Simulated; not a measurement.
Reactions of `CCB(N)O`.

Isolated molecules relaxed with PBE0-D4/def2-TZVP; ΔE leaves out vibrations. CCSD(T)/CBS adds triple-zeta CCSD(T) − MP2 to the extrapolated MP2 energy (def2 sets, frozen cores). This one scheme is used for every species. Double bonds are as drawn, so ΔE can hold a change between cis and trans. DFT in def2-TZVPP. def2 core potentials past Kr. For In, Se outer-core shells are correlated without core-valence functions, which leaves a few kJ/mol of doubt a bond. Scalar relativity is left out up to krypton. One conformer a species, not always the lowest.

```json
{"reaction": "`CCB(N)O` + `O=CCS` → `CCB(N)S` + `O=CCO`", "CCSD/CBS(def2) (kJ/mol)": "69", "ωB97X-V (kJ/mol)": "63", "CCSD(T)/CBS(def2) (kJ/mol)": "68"}
{"reaction": "`CCB(N)O` + `[CH3][In]([OH])[OH]` → `CB(N)O` + `C[CH2][In]([OH])[OH]`", "CCSD/CBS(def2) (kJ/mol)": "-1", "ωB97X-V (kJ/mol)": "1", "CCSD(T)/CBS(def2) (kJ/mol)": "-1"}
{"reaction": "`CCB(N)O` + H₂O → `NB(O)O` + ethane", "CCSD/CBS(def2) (kJ/mol)": "-120", "ωB97X-V (kJ/mol)": "-122", "CCSD(T)/CBS(def2) (kJ/mol)": "-117"}
{"reaction": "`CCB(N)O` + CH₃OH → `COB(N)O` + ethane", "CCSD/CBS(def2) (kJ/mol)": "-127", "ωB97X-V (kJ/mol)": "-127", "CCSD(T)/CBS(def2) (kJ/mol)": "-125"}
{"reaction": "`CCB(N)O` + `C[SiH](N)CN` → `CCB(C)O` + `NC[SiH](N)N`", "CCSD/CBS(def2) (kJ/mol)": "40", "ωB97X-V (kJ/mol)": "41", "CCSD(T)/CBS(def2) (kJ/mol)": "40"}
{"reaction": "`CCB(N)O` + `N[Si](N)(F)F` → `CN[Si](N)(F)F` + `CB(N)O`", "CCSD/CBS(def2) (kJ/mol)": "26", "ωB97X-V (kJ/mol)": "22", "CCSD(T)/CBS(def2) (kJ/mol)": "26"}
{"reaction": "`CCB(N)O` + `C/N=C/O` → `CCB(O)O` + `C/N=C\\N`", "CCSD/CBS(def2) (kJ/mol)": "-30", "ωB97X-V (kJ/mol)": "-28", "CCSD(T)/CBS(def2) (kJ/mol)": "-30"}
{"reaction": "`CCB(N)O` + `CCC=O` → `CCB(O)CC` + `NC=O`", "CCSD/CBS(def2) (kJ/mol)": "65", "ωB97X-V (kJ/mol)": "55", "CCSD(T)/CBS(def2) (kJ/mol)": "63"}
{"reaction": "`CCB(N)O` + `[Cl][In]([Cl])[SeH]` → `NB(O)[SeH]` + `C[CH2][In]([Cl])[Cl]`", "CCSD/CBS(def2) (kJ/mol)": "69", "ωB97X-V (kJ/mol)": "69", "CCSD(T)/CBS(def2) (kJ/mol)": "66"}
{"reaction": "`CCB(N)O` + `BN(C)C` → `CCBO` + `CN(C)BN`", "CCSD/CBS(def2) (kJ/mol)": "25", "ωB97X-V (kJ/mol)": "23", "CCSD(T)/CBS(def2) (kJ/mol)": "26"}
```

Largest T1 diagnostic: 0.016, for `NC=O`.

Wall-clock times of runs on species here (3 to 17 atoms): PBE0-D4/def2-TZVPP single point (29 runs), 0.2 to 12 s each on 2 to 8 threads; wB97X-V/def2-TZVPP single point (29 runs), 0.5 to 33 s each on 2 to 8 threads; CCSD(T)/def2-TZVPP single point (29 runs), 0.3 s to 16 min each on 2 to 8 threads, plus one NVIDIA H100 GPU for 3 of the runs; PBE0-D4/def2-TZVP vibrational analysis (26 runs), 0.8 s to 6.4 min each on 2 to 4 threads, plus one NVIDIA H100 GPU for one of the runs. They ran on various AMD EPYC, Arm Neoverse and Intel Xeon processors (where recorded). Some hosts and some GPUs were shared with other jobs. The program was a development build.
